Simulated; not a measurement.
(Cl2In-mu-OiPr)2 (C6H14Cl4In2O2). Charge 0, multiplicity 1. Geometry PBE-D4/def2-SVP.

```xyz
28

In    1.091   -0.498    1.418
Cl    1.603   -2.801    1.396
Cl    1.827    0.869    3.192
O    -0.938   -0.088    0.847
C    -2.045    0.126    1.755
C    -3.341   -0.157    1.005
C    -1.849   -0.763    2.977
In   -0.689    0.953   -1.018
Cl   -1.218    3.230   -0.715
Cl   -1.437   -0.233   -2.917
O     1.339    0.473   -0.485
C     2.398    0.272   -1.455
C     2.344   -1.137   -2.037
C     2.284    1.364   -2.513
H    -2.033    1.194    2.076
H    -4.220    0.020    1.657
H    -3.449    0.511    0.124
H    -3.366   -1.208    0.650
H    -2.690   -0.645    3.689
H    -0.922   -0.485    3.523
H    -1.791   -1.831    2.680
H     3.352    0.412   -0.897
H     3.181   -1.298   -2.746
H     2.418   -1.903   -1.240
H     1.391   -1.293   -2.585
H     2.282    2.369   -2.048
H     3.128    1.311   -3.229
H     1.349    1.233   -3.104
```

In the def2 sets In takes a core potential; there is no spin–orbit coupling. Single mean-field runs in def2-TZVP are fitted with def2-universal-jkfit.

Question: Estimate the orbital energies around the gap (eV) with PBE-D4/def2-TZVP, r2SCAN-D4/def2-TZVP, r2SCANh-D4/def2-TZVP, PBE0-D4/def2-SVP, PBE0-D4/def2-TZVP.

Answer: 
| orbital | PBE-D4/def2-TZVP | r2SCAN-D4/def2-TZVP | r2SCANh-D4/def2-TZVP | PBE0-D4/def2-SVP | PBE0-D4/def2-TZVP |
| --- | --- | --- | --- | --- | --- |
| HOMO−9 | -7.83 | -8.20 | -8.73 | -9.16 | -9.28 |
| HOMO−8 | -7.75 | -8.12 | -8.65 | -9.10 | -9.21 |
| HOMO−7 | -7.66 | -8.03 | -8.56 | -8.99 | -9.12 |
| HOMO−6 | -7.64 | -8.01 | -8.53 | -8.94 | -9.07 |
| HOMO−5 | -7.59 | -7.96 | -8.48 | -8.90 | -9.01 |
| HOMO−4 | -7.58 | -7.94 | -8.46 | -8.89 | -9.00 |
| HOMO−3 | -7.54 | -7.91 | -8.43 | -8.83 | -8.97 |
| HOMO−2 | -7.49 | -7.84 | -8.37 | -8.82 | -8.95 |
| HOMO−1 | -7.39 | -7.76 | -8.32 | -8.79 | -8.91 |
| HOMO | -7.36 | -7.72 | -8.28 | -8.75 | -8.86 |
| LUMO | -3.52 | -3.34 | -3.02 | -2.50 | -2.64 |
| LUMO+1 | -2.70 | -2.48 | -2.14 | -1.63 | -1.75 |
| LUMO+2 | -1.25 | -1.00 | -0.73 | -0.27 | -0.47 |
| LUMO+3 | -0.31 | 0.00 | 0.28 | 0.74 | 0.47 |
| LUMO+4 | -0.22 | 0.13 | 0.41 | 0.94 | 0.56 |
| LUMO+5 | -0.16 | 0.28 | 0.50 | 1.05 | 0.62 |

Wall-clock times with 28 atoms in the input: PBE0-D4/def2-SVP single point, 4.6 s; PBE0-D4/def2-TZVP single point, 5 s; PBE-D4/def2-TZVP single point, 7 s; r2SCANh-D4/def2-TZVP single point, 7 s; r2SCAN-D4/def2-TZVP single point, 9.5 s. They ran on one NVIDIA H100 GPU, with 2 threads of AMD EPYC 7R13. Launch command: `dft run in.yaml --threads 2 --pin off --events-out ev --progress --plain --max-ram 32768MiB --backend cuda --devices 0, --max-vram 18GiB`. Each time covers all that its run computed. The hosts and some GPUs were shared with other jobs. The program was a development build.
